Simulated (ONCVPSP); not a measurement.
Building the ONCV potential for Li (PBE, non-relativistic).

* Element: Li (Z = 3)
* Generator: ONCVPSP 4.0.1
* Type: optimised norm-conserving Vanderbilt (ONCV)
* Functional: PBE
* Relativity: non-relativistic
* Frozen core: [He]
* Valence charge: 1
* Reference configuration: 2s1
* Partial waves: 2s: rc 2.75 bohr, ncon 4, nbas 8, qcut 2.3 1/bohr, 2 projectors, debl 1.6 Ha; p scattering state at 0.32 Ha: rc 2.95 bohr, ncon 3, nbas 7, qcut 2.9 1/bohr, 2 projectors, debl 3.9 Ha; d scattering state at 0.05 Ha: rc 2.80 bohr, ncon 3, nbas 7, qcut 3.1 1/bohr, 2 projectors, debl 1.8 Ha
* Local potential: polynomial inside 2.45 bohr (lpopt 3, dvloc0 3 Ha)
* Core correction: polynomial model core, fcfact 0.25

In the p channel the program set the typed energies aside and used 0.050, 3.950 Ha.

All-electron outer shells of the reference configuration (PBE, non-relativistic, ld1.x):

| shell | level (eV) | outermost node (bohr) | outermost maximum (bohr) |
| --- | --- | --- | --- |
| 1s | -51.85 | – | 0.36 |
| 2s | -2.87 | 0.83 | 3.12 |

Calculated quality:

| Quantity | Value |
| --- | --- |
| Cutoffs needed | 1.8 Ha and 3.9 Ha (the cutoffs (Ha) at which the residual kinetic energy of the hardest occupied pseudo-wave falls to 1 and 0.1 mHa per electron) The cutoffs count occupied waves only; projector 2 of the p channel, the hardest unoccupied one, needs 30 Ha at the loose tolerance. |
| Ghost test | ghosts flagged at negative energy: s at -77.3 eV; no localised positive-energy state flagged; a true bound ghost makes a file unfit for plane-wave use |
| Largest excitation error | -15 meV (all-electron minus pseudo) for 2s0 2p1, out of 2 test configurations |
| rms error of d²Exc/dni dnj | 3.67 mHa without and 1.22 mHa with the model core |

Generation and tests took about 2.6 s on one core of a shared server CPU.
